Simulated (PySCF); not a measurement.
The PySCF input:
```python
from pyscf import gto, scf, dft

mol = gto.Mole()
mol.atom = '''
    Si    0.00172380    0.00046639    0.05606838
    H    -0.01025152    1.41163100   -0.27334508
    H     1.21691602   -0.70748096   -0.29344641
    H    -1.23079768   -0.71067955   -0.21816587
'''
mol.basis = '6-31g*'
mol.spin = 1
mol.verbose = 4
mol.build()

mf = dft.UKS(mol)
mf.xc = 'camb3lyp'
mf.kernel()
```

Problem. What Mulliken (on the basis functions themselves) charges in atom order does CAMB3LYP/6-31G* run with PySCF give?

Solution. Si1 0.10, H2 -0.03, H3 -0.03, H4 -0.03

Problem. What <S^2> does CAMB3LYP/6-31G* give?

Solution. 0.752

Problem. What is the computed total energy (CAMB3LYP/6-31G*)?

Solution. -291.2036 Eh

Problem. Give the HOMO energy at the level CAMB3LYP/6-31G*.

Solution. -7.08 eV

Problem. What is the computed nuclear repulsion energy (CAMB3LYP/6-31G*)?

Solution. 15.9851 Eh

These values belong to the state on which the SCF converged, which isn't shown to be the lowest.
